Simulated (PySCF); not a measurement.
Compound: C₇H₆N₂.
Numbering: `[cH:1]1[cH:2][cH:3][n:4]2[cH:5][n:6][cH:7][c:8]2[cH:9]1`

NICS = −σ at a ghost point: NICS(0) at the centroid of the ring atoms, NICS(1) 1 Å to either side along the normal of their mean plane, zz for the tensor component along that normal. Level: GIAO PBE0/pcSseg-1 (PySCF, non-relativistic, gas phase) on the GFN2-xTB geometry, one conformer.

Rings: 1. C1–C2–C3–N4–C8–C9; 2. N4–C5–N6–C7–C8.

```
set  NICS(0)  NICS(1), two faces  NICS(1)zz, two faces
  P    -16.7       -15.1 / -15.1         -41.4 / -41.4
  Q     -5.5         -7.4 / -7.4         -17.4 / -17.4
```

Question: Which set (ppm) belongs to which ring?

Answer: P = 2, Q = 1.
- 1 (6-membered ring with N; formal bonds all aromatic): mean NICS(1)zz -17.4 ppm, shielded.
- 2 (5-membered ring with 2 N; formal bonds all aromatic): mean NICS(1)zz -41.4 ppm, shielded. For a flat ring without four-coordinate atoms the NICS criterion counts such a value as aromatic, though in fused rings the probe also feels the neighbouring ring.

Question: How do the rings differ in shape?

Answer: 
```
ring                          bond lengths (Å)  rms pucker (Å)  HOMA  nearest outside atom to a NICS(1) probe (Å)
   1  1.420, 1.355, 1.362, 1.399, 1.408, 1.361            0.00  0.78                                hydrogen 2.65
   2         1.353, 1.312, 1.344, 1.385, 1.399            0.00  0.90                                hydrogen 2.41
```

HOMA = 1 − mean of α(R − Ropt)² over the ring bonds, with Krygowski's 1993 parameters (CC: Ropt 1.388 Å, α 257.7 Å⁻²; CN: Ropt 1.334 Å, α 93.52 Å⁻²).

Timing: the PBE0/pcSseg-1 NMR shielding run behind this (15 atoms in its input) took 23 s on one thread (processor not recorded).
